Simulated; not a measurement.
Reactions of `C[SiH](F)CO`.

Gas-phase electronic energies from the program, PBE0-D4/def2-TZVP geometries. CCSD(T)/CBS adds triple-zeta CCSD(T) − MP2 to the extrapolated MP2 energy (def2 sets, frozen cores). This one scheme is used for every species, atoms too. Functionals use def2-TZVPP. Open shells (•) are unrestricted, without spin–orbit coupling. Spin–orbit coupling would lower the free atoms: a little for C, F, O, Si. Each species was taken in one conformer, which may not be the lowest.

```
                                                        reaction  ωB97X-V (kcal/mol)  PBE-D4 (kcal/mol)  PBE0-D4 (kcal/mol)  B2PLYP (kcal/mol)  CCSD(T)/CBS(def2) (kcal/mol)
 `C[SiH](F)CO` + `CC(O)O[SiH3]` → `OC[SiH](O)F` + `CC(C)O[SiH3]`               -28.6              -26.5               -27.6              -29.9                         -30.6
                       `C[SiH](F)CO` + BH₃ → `BC[SiH](C)F` + H₂O               -32.4              -34.7               -35.1              -33.1                         -35.3
                       `C[SiH](F)CO` + H–F → `OC[SiH](F)F` + CH₄               -36.1              -33.6               -34.0              -37.7                         -35.3
                                   `C[SiH](F)CO` → `CC[SiH](O)F`               -39.4              -37.1               -38.9              -40.8                         -41.3
                    `C[SiH](F)CO` + `CF` → `C[SiH](F)CF` + CH₃OH                 0.8                1.3                 1.2                0.8                           1.0
                     `C[SiH](F)CO` → 2 C• + F• + 7 H• + O• + Si•              1086.0             1097.5              1079.8             1071.8                        1086.0
                       `C[SiH](F)CO` + H₂S → `OC[SiH](F)S` + CH₄               -16.3              -17.7               -17.2              -16.5                         -16.4
                                `C[SiH](F)CO` → `OCF` + `C[SiH]`                96.7               92.6                95.8               94.1                          96.6
                                  `C[SiH](F)CO` → `C[SiH2]C(O)F`                43.7               42.0                43.7               45.7                          46.6
`C[SiH](F)CO` + `N[SiH](Cl)Cl` → `C[SiH](F)N[SiH](Cl)Cl` + CH₃OH               -21.3              -19.5               -20.9              -21.4                         -22.3
```

Largest T1 diagnostic: 0.012, for `C[SiH]`.

Wall-clock times of runs on species here (2 to 15 atoms): PBE-D4/def2-TZVPP single point (21 runs), 0.2 to 12 s each on 2 to 4 threads, plus one NVIDIA H100 GPU for one of the runs; wB97X-V/def2-TZVPP single point (21 runs), 0.4 to 18 s each on 2 to 4 threads, plus one NVIDIA H100 GPU for one of the runs; PBE0-D4/def2-TZVP relaxation (21 runs), 0.6 to 83 s each on 2 to 4 threads, plus one NVIDIA H100 GPU for one of the runs; PBE0-D4/def2-TZVP vibrational analysis (13 runs), 0.8 s to 4.1 min each on 2 to 4 threads. They ran on various AMD EPYC and Arm Neoverse processors (where recorded). Some hosts and some GPUs were shared, and the program was a development build.
